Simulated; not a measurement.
One change: `C=C(C)C(=O)Cl` becomes `C=C(C)C(=O)OC`.

PBE0-D4/def2-TZVP geometries, multiplicity 1. Each molecule was computed in one conformer, which needn't be the lowest.

```
                               property  `C=C(C)C(=O)Cl`
   HOMO–LUMO gap (PBE0/def2-TZVPP) / eV             6.19
      LUMO energy (PBE/def2-TZVPP) / eV            -3.07
HOMO–LUMO gap (ωB97M-V/def2-TZVPP) / eV            10.57
  LUMO energy (ωB97M-V/def2-TZVPP) / eV             0.06
    HOMO energy (B3LYP/def2-TZVPP) / eV            -8.09
  HOMO–LUMO gap (B3LYP/def2-TZVPP) / eV             5.75
```

**Question.** Give the same properties after the change, and the shifts. (Estimate.)

**Answer.** The calculation gave: 
```
                               property  `C=C(C)C(=O)OC`  shift
   HOMO–LUMO gap (PBE0/def2-TZVPP) / eV             6.60   0.41
      LUMO energy (PBE/def2-TZVPP) / eV            -2.11   0.96
HOMO–LUMO gap (ωB97M-V/def2-TZVPP) / eV            10.99   0.42
  LUMO energy (ωB97M-V/def2-TZVPP) / eV             1.02   0.96
    HOMO energy (B3LYP/def2-TZVPP) / eV            -7.52   0.57
  HOMO–LUMO gap (B3LYP/def2-TZVPP) / eV             6.15   0.40
```

With PBE0 the HOMO rises by 0.56 eV and the LUMO rises by 0.97 eV, so the gap widens by about 0.41 eV. PBE moves the HOMO by 0.60 eV and ωB97M-V by 0.54 eV.

B3LYP here is the variant with VWN-RPA as its local correlation; programs differ in this.

Positive LUMOs are unbound, so they and the gaps depend on the basis.

Wall-clock times of runs on species here (11 to 15 atoms): PBE0-D4/def2-TZVPP single point (2 runs), 2.8 to 4.8 s each on 2 to 4 threads, plus one NVIDIA H100 GPU for one of the runs; PBE0-D4/def2-TZVP vibrational analysis, 2.8 min on 4 threads. They ran on AMD EPYC 7R13 or Arm Neoverse V2. The hosts and some GPUs were shared, and the program was a development build.
